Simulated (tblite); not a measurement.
C5H10F3PS.
Atom-mapped SMILES: `[CH3:1][CH2:2][P:3](=[S:4])([CH2:5][CH3:6])[C:7]([F:8])([F:9])[F:10]` (hydrogens: H11, H12, H13 on C1; H14, H15 on C2; H16, H17 on C5; H18, H19, H20 on C6)

A start from a force field or distance geometry was refined with GFN2-xTB geometry optimisation, gas phase (tblite). Values at the start:

```csv
coordinate,start
C1–C2,1.509 Å
C1–H11,1.117 Å
C2–P3,1.786 Å
C2–H14,1.116 Å
C2–H15,1.130 Å
P3=S4,1.751 Å
P3–C7,1.828 Å
C7–F8,1.366 Å
C7–F9,1.378 Å
C1–C2–P3,114.7°
C2–P3–S4,112.3°
C2–P3–C5,112.5°
C2–P3–C7,105.8°
P3–C7–F9,106.5°
P3–C7–F10,105.1°
C5–P3–C7,107.9°
F8–C7–F9,114.0°
```

How do these coordinates change at the GFN2-xTB level?

```csv
coordinate,GFN2-xTB (Å or °),change
P3=S4,1.927,+0.176
P3–C7,1.909,+0.081
C2–P3,1.849,+0.063
C2–H15,1.093,-0.037
C7–F9,1.344,-0.034
C7–F8,1.333,-0.033
C1–H11,1.088,-0.029
C2–H14,1.095,-0.021
C1–C2,1.522,+0.013
C2–P3–C7,97.8,-8.0
C5–P3–C7,100.7,-7.2
F8–C7–F9,107.0,-7.0
P3–C7–F9,112.3,+5.8
C2–P3–C5,106.8,-5.7
C2–P3–S4,117.6,+5.3
P3–C7–F10,110.1,+5.0
C1–C2–P3,109.8,-4.9
```

The energy falls by 45.3 kcal/mol over 151 L-BFGS steps, the largest force on an atom goes from 11.09 to 0.009 eV/Å, and the atoms move by 0.963 Å rms after alignment. The bond that changes most is P3=S4 (ends: phosphorus bonded to 3 C and S; sulfur bonded to P), which lengthens by 0.176 Å. Bonds longer at the end by more than 0.005 Å: 5 of 19; shorter: 12. Among the dihedrals that turn most is C7–P3–C5–H17, from 133° to -161°. Rotational constants go from 1142, 851.3, 814.9 to 1059, 836.0, 741.5 MHz.

On one thread of an Arm Neoverse V1, shared host, this took 1.4 s.

Its GFN2-xTB frequencies are all real (lowest 31 cm⁻¹). One conformer, not necessarily the lowest. 3 starts were optimised and ended at 0.00, 0.02 and 0.46 kcal/mol (GFN2-xTB); the lowest of these is shown.

All values are computed, not measured.
